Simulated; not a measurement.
Reaction (formal exchange of groups at the Si–C bond): `C[SiH]1N=C1N` + `CC(C)S` → `NC1=N[SiH]1S` + `CC(C)C`

Computed with an electronic-structure code on PBE0-D4/def2-TZVP structures; ΔE is electronic, products minus reactants. CCSD(T)/CBS adds triple-zeta CCSD(T) − MP2 to the extrapolated MP2 energy (def2 sets, frozen cores). Functionals use def2-TZVPP. B3LYP here is the variant with VWN-RPA as its local correlation; programs differ in this. Each species was taken in one conformer, which may not be the lowest.

```csv
level,ΔE (kcal/mol)
PBE-D4,-15.8
ωB97M-V,-15.9
B3LYP,-15.9
CCSD(T)/def2-TZVPP,-16.4
HF/def2-QZVPP,-17.4
MP2/def2-QZVPP,-16.5
SCS-MP2/def2-QZVPP,-16.4
CCSD/CBS(def2),-16.4
```

**Question.** What does CCSD(T)/CBS give? (An estimate is asked.)

**Answer.** The program gave: -16.3 kcal/mol. The listed levels differ from it by 0.5, 0.4, 0.4, -0.1, -1.1, -0.2, -0.1, -0.1 kcal/mol.

Largest T1 diagnostic among the species: 0.014.

In def2-TZVPP, CCSD(T) changes the Hartree–Fock value by +1.1 kcal/mol (the triples alone add +0.2 kcal/mol) and MP2 changes it by +0.9 kcal/mol.

CCSD(T)/CBS has its own doubt, a few kJ/mol and more with outer-core shells, so smaller differences from it don't rank the levels.

Wall-clock times of runs on species here (9 to 14 atoms): PBE-D4/def2-TZVPP single point (4 runs), 1.5 to 2.9 s each; PBE0-D4/def2-TZVP vibrational analysis (2 runs), 83 to 93 s each. They ran on 4 threads of Arm Neoverse V1 or Intel Xeon 6975P-C (where recorded). Some hosts were shared with other jobs. The program was a development build.
